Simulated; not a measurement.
Singlet C₂ is strongly multireference, so MP2 on a single closed-shell determinant is unreliable here. The run uses the lowest restricted Hartree–Fock solution found. Other restricted solutions lie close above it, and an unrestricted determinant lies lower.

The input:
Input:
```yaml
crystal:
  periodic: [false, false, false]
  atoms:
    - {symbol: C, position_ang: [-0.00000000, -0.00000000, -0.58034761]}
    - {symbol: C, position_ang: [0.00000000, 0.00000000, 0.58034761]}
basis:
  gaussian:
    orbitals: def2-TZVP
magnetization: {spin_polarized: false}
correlation: {method: mp2, electrons: outside_noble_gas}
accuracy: high
```

**Question.** What is the computed MP2 correlation energy (MP2/def2-TZVP run with an electronic-structure code)?

**Answer.** -0.2454 Eh

**Question.** What is the computed total energy (MP2/def2-TZVP)?

**Answer.** -75.6488 Eh

**Question.** Give the number of basis functions at the level MP2/def2-TZVP.

**Answer.** 62
